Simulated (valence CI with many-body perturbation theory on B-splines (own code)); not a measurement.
## Db LXXIII: key properties

Level of theory: valence CI with perturbative core correlation (CI+MBPT): five valence electrons over a frozen Dirac-Fock core [Ar] 3d10, a basis of 9 s, 9 p, 8 d, 6 f, 3 g, 1 h functions for each j, with the one-electron correlation potential Σ1, the two-electron term Σ2, the three-electron term Σ3, Breit, model QED; selected CI, second order for the rest, scaled by the run's own slope (own B-spline code, finite nucleus).

No measured spectrum was set against this ion. As an estimate, large intervals hold to a few tenths of a per cent, small ones and those within an open d or f shell to about a per cent. Among the levels kept, up to 700 cm⁻¹ of a level comes from second order outside the variational space, and about a tenth of that is noise between levels of different J, which matters for small intervals.

Levels are named by their leading jj configuration (3d3/2^4 stands for four electrons in 3d with j = 3/2), which in mixed levels can hold well under half, so a name can repeat and another be missing.

Rates and lifetimes use the calculated energies. Strong lines usually hold to 10 to 20 %, long lifetimes can be off by a factor of two.

**Question.** What is the ground level?

**Answer.** (4s^2 4p1/2^2 4p3/2) J=3/2, composition 49 % 4s2 4p3 2P° + 28 % 4s2 4p3 2D° + 23 % 4s2 4p3 4S°, g = 1.329.

**Question.** Name the longest-lived excited levels whose lifetime is computed, and their main decay.

**Answer.** (4s^2 4p1/2 4p3/2 4d5/2) J=9/2 at 76.438 Ry lives 1.96 ns, mostly by E1 to (4s^2 4p1/2^2 4f7/2) J=7/2; (4s^2 4p1/2 4p3/2^2) J=1/2 at 48.398 Ry lives 648 ps, mostly by M1 to (4s^2 4p1/2^2 4p3/2) J=3/2; (4s^2 4p1/2 4p3/2^2) J=3/2 at 46.948 Ry lives 426 ps, mostly by M1 to (4s^2 4p1/2^2 4p3/2) J=3/2.

**Question.** What are the static dipole polarisabilities of the lowest levels?

**Answer.** (4s^2 4p1/2^2 4p3/2) J=3/2 0.00455 (tensor 0.00017) bohr³, of which the core gives 0.000368.

**Question.** How well does LS coupling describe the low levels?

**Answer.** Among the lowest 20 levels the leading LS term, summed over configurations, holds 55 % on average. For single configurations the figures are 54 % in LS and 98 % in jj coupling. Terms mix most in the J = 5/2 level at 29.892 Ry, where the leading one holds 36 %.

**Question.** Where does the other parity begin?

**Answer.** At (4s^2 4p1/2^2 4d3/2) J=3/2, 19.886 Ry.

The run behind this needed 54 s (wall time) on one thread of Arm Neoverse V2. The host was shared, so the time is rough.
